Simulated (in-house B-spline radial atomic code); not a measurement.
Radial electron density of the rubidium ion Rb⁶⁺, [Ar] 3d10 4s2 4p1. Computed with a B-spline radial code for spherical atoms: scalar-relativistic (X2C) HSE06, spin-polarised, spherical fractional occupations, Fermi nucleus of rms radius 4.2036 fm.

Caution: exact exchange at fractional occupations of open shells leaves self-interaction of up to several eV.

One-electron X2C: radii and densities carry no picture-change correction, so inner-shell <1/r> comes out high (for 1s by about 2 % at Z = 33, 5 % at 54, 10 % at 75, 30 % at 118) and <r> low.

Columns: r (bohr), 4πr²n(r) (electrons per bohr), bar.

```
 0.00143    1.321 #
 0.00173    1.822 #
 0.00211    2.538 ##
 0.00256    3.486 ###
 0.00311    4.768 ####
 0.00377    6.448 #####
 0.00458    8.666 #######
 0.00557    11.53 #########
 0.00676    15.07 ############
 0.00821    19.37 ###############
 0.00998     24.4 ###################
  0.0121    29.86 ########################
  0.0147    35.49 ############################
  0.0179    40.66 ################################
  0.0217    44.44 ###################################
  0.0264    46.24 #####################################
   0.032    45.61 ####################################
  0.0389    42.93 ##################################
  0.0472    39.65 ###############################
  0.0574    37.91 ##############################
  0.0697    39.72 ###############################
  0.0846    45.26 ####################################
   0.103    52.11 #########################################
   0.125    55.52 ############################################
   0.152    52.13 #########################################
   0.184    43.23 ##################################
   0.224    34.21 ###########################
   0.272    31.54 #########################
    0.33    35.25 ############################
   0.401    39.03 ###############################
   0.486    36.43 #############################
   0.591    27.05 #####################
   0.718     16.2 #############
   0.872    8.707 #######
    1.06    5.192 ####
    1.29    3.602 ###
    1.56    2.294 ##
     1.9     1.05 #
     2.3   0.3288 
     2.8  0.06099 
     3.4 0.006431 
    4.13 0.0003467 
    5.01 8.088e-06
```

On this grid the curve has 3 maxima, near 0.0264, 0.125, 0.401 bohr.

The 4s up radial function P(r) = rR(r), positive near the nucleus:

```json
{"r (bohr)": "0.000541", "P": "0.01776"}
{"r (bohr)": "0.000797", "P": "0.02491"}
{"r (bohr)": "0.00118", "P": "0.03495"}
{"r (bohr)": "0.00173", "P": "0.04835"}
{"r (bohr)": "0.00256", "P": "0.06678"}
{"r (bohr)": "0.00377", "P": "0.09061"}
{"r (bohr)": "0.00557", "P": "0.1206"}
{"r (bohr)": "0.00821", "P": "0.1547"}
{"r (bohr)": "0.0121", "P": "0.1878"}
{"r (bohr)": "0.0179", "P": "0.2074"}
{"r (bohr)": "0.0264", "P": "0.1908"}
{"r (bohr)": "0.0389", "P": "0.1095"}
{"r (bohr)": "0.0574", "P": "-0.05286"}
{"r (bohr)": "0.0846", "P": "-0.2519"}
{"r (bohr)": "0.125", "P": "-0.3413"}
{"r (bohr)": "0.184", "P": "-0.1364"}
{"r (bohr)": "0.272", "P": "0.319"}
{"r (bohr)": "0.401", "P": "0.5369"}
{"r (bohr)": "0.591", "P": "0.06994"}
{"r (bohr)": "0.872", "P": "-0.7379"}
{"r (bohr)": "1.29", "P": "-1.007"}
{"r (bohr)": "1.9", "P": "-0.5509"}
{"r (bohr)": "2.8", "P": "-0.1148"}
{"r (bohr)": "4.13", "P": "-0.006478"}
```

Timing: the calculation behind this took 1.4 s of wall time on one thread (processor not recorded).
